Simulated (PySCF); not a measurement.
Spin–orbit doublets of 2p levels

Compound: Cu(CO)(CN), C₂CuNO (singlet state).
Geometry (PBE0-D3(BJ)/def2-SVP, Å), atoms numbered from 1 in this order:
```xyz
5
C2CuNO angstrom
Cu    -0.002    0.016    0.019
C      0.005    0.018    1.861
O      0.010    0.009    2.988
C     -0.006   -0.012   -1.852
N     -0.007   -0.031   -3.016
```

Computed with delta-SCF UKS SCAN, pcX-2 on the ionised atom (unc-x2c-TZVPall on a metal), pcseg-1 elsewhere, spin-free X2C (PySCF 2.14.0). These are vertical core ionisation energies against the vacuum level, from separate self-consistent calculations with and without the core hole. 2p3/2 and 2p1/2 are the ΔSCF energy of one spin-free 2p hole plus the eigenvalues of a spin–orbit and ligand-field matrix of the shell. The splitting includes the ligand field, and 2p3/2 is the mean of two sublevels.

| atom | mean of the 2p shell (eV) | splitting (eV) |
| --- | --- | --- |
| Cu1 | 947.352 | 20.653 |

Where do the two lines of each doublet lie?

2p3/2 = mean − splitting/3 and 2p1/2 = mean + 2 × splitting/3:

```json
{"atom": "Cu1", "environment": "copper bonded to 2 C", "2p3/2 (eV)": "940.47", "2p1/2 (eV)": "961.12"}
```

And the 1s levels of the other atoms?

C4 (carbon bonded to Cu and N) 290.67 eV; N5 (nitrogen bonded to C) 404.09 eV.

The list is incomplete; no value stands for C 1s of C2 (hole states with ⟨S²⟩ of 1 or more are left out). No level of oxygen is listed. Satellites of the metal's 2p lines aren't described. Isolated species at its PBE0-D3(BJ)/def2-SVP geometry, gas phase. Metal 2p energies of this one-determinant scheme are less reliable than its 1s energies.

Hardware: Arm Neoverse V1, one thread, shared host. Cost: 23 s.
